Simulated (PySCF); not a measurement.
Members of one family of related compounds. The calculation used TDDFT CAM-B3LYP/def2-SVPD, vertical, gas phase, core orbitals frozen in the response in PySCF 2.14.0, density-fitted response routines. Geometries: PBE0-D3(BJ)/def2-SVP; one conformer of each isolated species. Triplets are in the Tamm–Dancoff approximation. 'Strongest' means the level of largest summed f among the lowest 10 singlets; it needn't be the same kind of state in each.

**Question.** Rank by computed energy of the strongest computed level, lowest first.
A. `C[O+]1[AlH2-][O+](C)[AlH-]1[N]([SiH3])[SiH3]`
B. `C[N](C)[AlH-]1[O+](C)[AlH2-][O+]1C`
C. `C[O+]1[AlH2-][O+](C)[AlH-]1[CH3]`
D. `C=[C](C)[AlH-]1[O+](C)[AlH2-][O+]1C`
E. `C[O+]1[AlH2-][O+]([AlH-]1[Cl])C`

**Answer.** B (5.64 eV), D (6.53 eV), C (7.47 eV), A (7.67 eV), E (8.34 eV).

```json
{"SMILES": "C[N](C)[AlH-]1[O+](C)[AlH2-][O+]1C", "strongest (eV)": "5.64", "LUMO (eV)": "0.59", "HOMO (eV)": "-7.30", "first f ≥ 0.01 (nm)": "220", "f (strongest)": "0.07", "S1 mainly": "H→L+1 (57%)"}
{"SMILES": "C=[C](C)[AlH-]1[O+](C)[AlH2-][O+]1C", "strongest (eV)": "6.53", "LUMO (eV)": "0.40", "HOMO (eV)": "-8.57", "first f ≥ 0.01 (nm)": "190", "f (strongest)": "0.20", "S1 mainly": "H-1→L (49%)"}
{"SMILES": "C[O+]1[AlH2-][O+](C)[AlH-]1[CH3]", "strongest (eV)": "7.47", "LUMO (eV)": "0.56", "HOMO (eV)": "-8.83", "first f ≥ 0.01 (nm)": "176", "f (strongest)": "0.14", "S1 mainly": "H→L (64%)"}
{"SMILES": "C[O+]1[AlH2-][O+](C)[AlH-]1[N]([SiH3])[SiH3]", "strongest (eV)": "7.67", "LUMO (eV)": "0.45", "HOMO (eV)": "-8.77", "first f ≥ 0.01 (nm)": "183", "f (strongest)": "0.08", "S1 mainly": "H→L+2 (59%)"}
{"SMILES": "C[O+]1[AlH2-][O+](C)[AlH-]1[Cl]", "strongest (eV)": "8.34", "LUMO (eV)": "0.35", "HOMO (eV)": "-9.35", "first f ≥ 0.01 (nm)": "164", "f (strongest)": "0.20", "S1 mainly": "H→L (86%)"}
```

H and L stand for HOMO and LUMO.

- `C[N](C)[AlH-]1[O+](C)[AlH2-][O+]1C`: Löwdin shares by element: HOMO nitrogen 57%, carbon 20% or more, aluminium 5% or more (atoms not listed hold the other 18%); LUMO aluminium 24% or more, carbon 18% or more, hydrogen 7% or more (atoms not listed hold the other 50%).
- `C=[C](C)[AlH-]1[O+](C)[AlH2-][O+]1C`: Löwdin shares by element: HOMO carbon 83% or more (atoms not listed hold the other 17%); LUMO aluminium 29%, carbon 15% or more (atoms not listed hold the other 56%).
- `C[O+]1[AlH2-][O+](C)[AlH-]1[CH3]`: Löwdin shares by element: HOMO aluminium 25%, carbon 23% or more, hydrogen 16% or more (atoms not listed hold the other 36%); LUMO aluminium 32%, carbon 18% or more (atoms not listed hold the other 51%).
- `C[O+]1[AlH2-][O+](C)[AlH-]1[N]([SiH3])[SiH3]`: Löwdin shares by element: HOMO nitrogen 52%, silicon 21%, hydrogen 6% or more (atoms not listed hold the other 21%); LUMO aluminium 31%, carbon 9% or more, oxygen 8% or more (atoms not listed hold the other 52%).
- `C[O+]1[AlH2-][O+](C)[AlH-]1[Cl]`: Löwdin shares by element: HOMO hydrogen 50% or more, aluminium 32% or more, oxygen 6% or more; LUMO aluminium 33%, carbon 16% (atoms not listed hold the other 50%).


Timing: 5 timed runs behind this (TDDFT CAM-B3LYP/def2-SVPD; inputs of 16 to 24 atoms) took 4.7 to 11 min of wall time each (median 8.7 min), on one thread of Arm Neoverse N1 or Arm Neoverse V2. The hosts were shared with other jobs, which can slow a run.
